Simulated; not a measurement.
Values are calculated unless marked as measured or tabulated.
All-electron atom: Re II in [Xe] 4f14 5d5 6s1.

Level of theory: Dirac Kohn-Sham, PBE, spin-unpolarised, spherical densities, point nucleus; open shells are shared between the two j in proportion to 2j + 1; speed of light set to 205.554 atomic units (1.5 times the physical value, a model run) (a radial shooting solver on a logarithmic mesh with Libxc functionals).

Energy parts (eV):
total: -439852.96
kinetic: 461641.98
electron-nucleus: -1066873.65
Hartree: 174113.66
exchange-correlation: -8734.95

Orbitals (lengths in bohr, moments of r in powers of bohr; r(max) is where P^2 peaks):
| orbital | occ. | eigenvalue (eV) | r(max) | <r^4> |
|---|---|---|---|---|
| 1s1/2 | 2 | -67985.96 | 0.01248 | 6.570e-07 |
| 2s1/2 | 2 | -11450.97 | 0.06944 | 0.0001030 |
| 2p1/2 | 2 | -10972.72 | 0.05297 | 0.00006358 |
| 2p3/2 | 4 | -10404.12 | 0.05589 | 0.00007447 |
| 3s1/2 | 2 | -2644.466 | 0.1926 | 0.003662 |
| 3p1/2 | 2 | -2425.736 | 0.1809 | 0.003247 |
| 3p3/2 | 4 | -2303.239 | 0.1869 | 0.003649 |
| 3d3/2 | 4 | -1912.344 | 0.1468 | 0.002469 |
| 3d5/2 | 6 | -1882.423 | 0.1486 | 0.002565 |
| 4s1/2 | 2 | -548.6337 | 0.4341 | 0.08521 |
| 4p1/2 | 2 | -456.9082 | 0.4341 | 0.09331 |
| 4p3/2 | 4 | -428.6577 | 0.4467 | 0.1049 |
| 4d3/2 | 4 | -268.3396 | 0.4424 | 0.1326 |
| 4d5/2 | 6 | -262.4283 | 0.4465 | 0.1379 |
| 4f5/2 | 6 | -55.8581 | 0.4121 | 0.3599 |
| 4f7/2 | 8 | -54.6938 | 0.4142 | 0.3708 |
| 5s1/2 | 2 | -83.1536 | 0.9892 | 2.663 |
| 5p1/2 | 2 | -55.8551 | 1.060 | 4.134 |
| 5p3/2 | 4 | -51.6451 | 1.095 | 4.777 |
| 5d3/2 | 2 | -13.7882 | 1.391 | 28.35 |
| 5d5/2 | 3 | -13.3645 | 1.410 | 30.40 |
| 6s1/2 | 1 | -11.6486 | 2.628 | 165.7 |

The highest occupied level is 6s1/2 at -11.649 eV. The density falls to 0.001 e/bohr^3 at r = 4.29 bohr.

Time and hardware: the run behind this needed 0.21 s (wall time) on one thread (processor not recorded).
